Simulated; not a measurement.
Program: an electronic-structure code. Geometries: PBE0-D4/def2-TZVP. ΔE: electronic, gas phase. CBS: MP2 limit from def2 TZ/QZ plus the TZ coupled-cluster correction, frozen cores. This one scheme is used for every species. Functionals use def2-TZVPP. B3LYP here is the variant with VWN-RPA as its local correlation; programs differ in this. One conformer a species, not always the lowest.

Consider the redistribution: `[F][AlH][O][SiH3]` + `C[SiH2][SiH]1[CH2][AlH]1` → `C[SiH2][AlH][O][SiH3]` + `F[SiH]1[CH2][AlH]1`.

| level | ΔE (kJ/mol) | difference from CCSD(T)/CBS |
| --- | --- | --- |
| PBE-D4 | 74.1 | -6.3 |
| r2SCAN-D4 | 79.7 | -0.7 |
| PBE0-D4 | 76.1 | -4.3 |
| B3LYP-D4 | 76.3 | -4.1 |
| ωB97X-V | 74.8 | -5.6 |
| ωB97M-V | 76.2 | -4.2 |
| B2PLYP | 78.8 | -1.6 |
| PBE | 72.7 | -7.7 |
| r2SCAN | 79.5 | -0.9 |
| PBE0 | 75.0 | -5.4 |
| B3LYP | 73.9 | -6.5 |
| HF/def2-TZVPP | 72.9 | -7.5 |
| MP2/def2-TZVPP | 87.1 | 6.7 |
| SCS-MP2/def2-TZVPP | 82.3 | 1.9 |
| CCSD/def2-TZVPP | 79.3 | -1.1 |
| CCSD(T)/def2-TZVPP | 80.5 | 0.1 |
| HF/def2-QZVPP | 72.9 | -7.5 |
| MP2/def2-QZVPP | 87.0 | 6.6 |
| SCS-MP2/def2-QZVPP | 82.5 | 2.1 |
| HF/CBS(def2) | 72.9 | -7.5 |
| MP2/CBS(def2) | 87.0 | 6.6 |
| CCSD/CBS(def2) | 79.2 | -1.2 |
| CCSD(T)/CBS | 80.4 | 0 |

Largest T1 diagnostic among the species: 0.013.

In def2-TZVPP, CCSD(T) changes the Hartree–Fock value by +7.6 kJ/mol (the triples alone add +1.2 kJ/mol) and MP2 changes it by +14.2 kJ/mol.

CCSD(T)/CBS has its own doubt, a few kJ/mol and more with outer-core shells, so smaller differences from it don't rank the levels.

Wall-clock times of runs on species here (8 to 14 atoms): PBE-D4/def2-TZVPP single point (4 runs), 2.7 to 3.9 s each on 2 to 4 threads; CCSD(T)/def2-TZVPP single point (4 runs), 2.3 s to 14 min each on 2 to 4 threads, plus one NVIDIA H100 GPU for one of the runs. They ran on various AMD EPYC, Arm Neoverse and Intel Xeon processors. The hosts and some GPUs were shared, so the times are rough. The program was a development build.
